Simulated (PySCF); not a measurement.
Compound: C10H4F3N.
Structure used (PBE0-D3(BJ)/def2-SVP), in Å, numbered top down from 1:
```
atom  x, y, z in Å
C1    -3.1632    1.4194   -0.6245
C2    -2.0189    1.0636   -0.4427
C3    -0.6633    0.6715   -0.2375
C4     0.3586    1.6142   -0.4410
C5     1.6901    1.2775   -0.2529
C6     2.0315   -0.0214    0.1467
C7     3.4030   -0.3797    0.3443
N8     4.5149   -0.6661    0.5035
C9     1.0229   -0.9724    0.3531
C10   -0.3098   -0.6349    0.1649
C11   -1.3777   -1.6816    0.3870
F12   -2.2417   -1.3046    1.3286
F13   -0.8458   -2.8447    0.7721
F14   -2.0707   -1.9099   -0.7281
H15   -4.1814    1.7260   -0.7809
H16    0.0858    2.6237   -0.7517
H17    2.4747    2.0183   -0.4146
H18    1.2858   -1.9835    0.6636
```

Method: PBE0-D3(BJ)/def2-SVP geometry optimisation, gas phase (PySCF).

Masses are those of the commonest isotopes; rigid-rotor values at the optimised geometry. 

**Question.** Give the principal moments of inertia and the rotational constants in MHz.

**Answer.** Ia = 446.08, Ib = 987.12, Ic = 1345.33 u·Å²; 505379 MHz·u·Å²/I gives A = 1133, B = 512.0, C = 375.7 MHz.

**Question.** What kind of rotor is it?

**Answer.** An asymmetric top. Ray's parameter κ = (2B − A − C)/(A − C) = -0.640; −1 is the prolate and +1 the oblate limit.

**Question.** Is it planar, by Δ = Ic − Ia − Ib?

**Answer.** Not planar: Δ = Ic − Ia − Ib = -87.88 u·Å². For a rigid frame Δ = −2 Σ m c², so Σ m c² = 43.94 u·Å² lies off the ab plane: 0.00 from hydrogen and 43.94 from heavier atoms. The atom farthest from that plane is 1.09 Å away.

**Question.** Give the other two planar moments, Paa and Pbb, and the rms extents of the mass along the axes.

**Answer.** Paa = Σ m a² = (Ib + Ic − Ia)/2 = 943.18 and Pbb = Σ m b² = (Ia + Ic − Ib)/2 = 402.14 u·Å². With the mass M = 195.03 u, the rms extents √(P/M) along a, b and c are 2.20, 1.44, 0.47 Å.

**Question.** Predict some low-J microwave lines.

**Answer.** The dipole components are |μa| = 2.32 D, |μb| = 3.17 D, |μc| = 0.00 D; the mirror of this Cs structure is the ab plane, so μc vanishes by symmetry (the 0.01 D computed is a residue) and there are no c-type lines. The squared components, which scale the intensities, stand as 0.53 : 1.00 (a : b). Some lines, for components of 0.1 D or more:

```tsv
type	branch	J(Ka,Kc)	MHz	lower level (cm⁻¹)
a	R	1(0,1) ← 0(0,0)	888	0.000
b	Q	2(1,1) ← 2(0,2)	914	0.088
b	R	3(1,2) ← 2(2,1)	991	0.181
b	R	1(1,1) ← 0(0,0)	1509	0.000
a	R	2(0,2) ← 1(0,1)	1755	0.030
b	Q	2(2,0) ← 2(1,1)	1883	0.119
b	R	3(0,3) ← 2(1,2)	2081	0.105
a	R	3(1,3) ← 2(1,2)	2447	0.105
a	R	3(2,2) ← 2(2,1)	2663	0.181
a	R	3(2,1) ← 2(2,0)	2740	0.181
b	Q	3(3,0) ← 3(2,1)	3362	0.273
b	R	2(2,1) ← 1(1,0)	3774	0.055
b	R	2(2,0) ← 1(1,1)	3931	0.050
b	R	3(2,2) ← 2(1,1)	4526	0.119
```

**Question.** Estimate the classical rotational partition function at 10 K, 25 K and 298.15 K.

**Answer.** Point group Cs, symmetry number σ = 1; q = (√π/σ)·√((kT/h)³/(ABC)), k/h = 20836.6 MHz/K: 11400 at 10 K, 45100 at 25 K, 1860000 at 298.15 K.

Whether it is a minimum is left open (no frequencies). Zero-point vibration and centrifugal distortion are left out. Quadrupole hyperfine structure (14N) is left out.

The run took about 9 min of CPU time (one thread, shared machine). This is the geometry optimisation.
